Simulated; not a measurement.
Reactions of `N[Si](N)(N)O`.

Gas-phase electronic energies from the program, PBE0-D4/def2-TZVP geometries. CCSD(T)/CBS adds triple-zeta CCSD(T) − MP2 to the extrapolated MP2 energy (def2 sets, frozen cores). This one scheme is used for every species. Functionals use def2-TZVPP. def2 core potentials past Kr. For Br, Mg, Mo outer-core shells are correlated without core-valence functions, which leaves a few kJ/mol of doubt a bond. Scalar relativity is left out up to krypton. One conformer a species, not always the lowest.

```tsv
reaction	HF/CBS(def2) (kJ/mol)	ωB97M-V (kJ/mol)	CCSD(T)/CBS(def2) (kJ/mol)
`N[Si](N)(N)O` + `OB([SiH3])O[SiH3]` → `N[Si](N)(O)[SiH3]` + `NB(O)O[SiH3]`	-38	-32	-32
`N[Si](N)(N)O` + `[O]=[Mo](=[O])([OH])[Cl]` → `N[Si](N)(O)O` + `[NH2][Mo](=[O])(=[O])[Cl]`	-33	-28	-31
`N[Si](N)(N)O` + `FB(Br)Br` → `N[Si](N)(O)Br` + `NB(F)Br`	-111	-103	-97
`N[Si](N)(N)O` + `CS[SiH](N)Cl` → `N[Si](N)(N)Cl` + `CS[SiH](N)O`	4	6	8
`N[Si](N)(N)O` + `OB(F)O[SiH3]` → `N[Si](N)(O)O[SiH3]` + `NB(O)F`	-37	-34	-34
`N[Si](N)(N)O` + `C=C[Si](O)(Cl)Cl` → `C=C[Si](N)(N)O` + `N[Si](O)(Cl)Cl`	8	7	8
`N[Si](N)(N)O` + `N[SiH](F)F` → `N[SiH](N)O` + `N[Si](N)(F)F`	-13	-10	-10
`N[Si](N)(N)O` + `C[CH2][Mg][F]` → `N[Si](N)(O)F` + `C[CH2][Mg][NH2]`	25	32	30
`N[Si](N)(N)O` + `C[SiH](O)O` → `N[Si](N)(O)O` + `C[SiH](N)O`	0	2	2
`N[Si](N)(N)O` + `BCCB` → `N[SiH](N)N` + `BCC(B)O`	176	221	221
```

Largest T1 diagnostic: 0.024, for `[O]=[Mo](=[O])([OH])[Cl]`.

Wall times of runs on species here (4 to 14 atoms): PBE0-D4/def2-TZVPP single point (30 runs), 0.85 to 12 s each on 2 to 4 threads, plus one NVIDIA H100 GPU for 4 of the runs; CCSD(T)/def2-TZVPP single point (30 runs), 2.5 s to 7.6 min each on 2 to 4 threads, plus one NVIDIA H100 GPU for 6 of the runs. They ran on various AMD EPYC, Arm Neoverse and Intel Xeon processors (where recorded). Some hosts and some GPUs were shared with other jobs. The program was a development build.
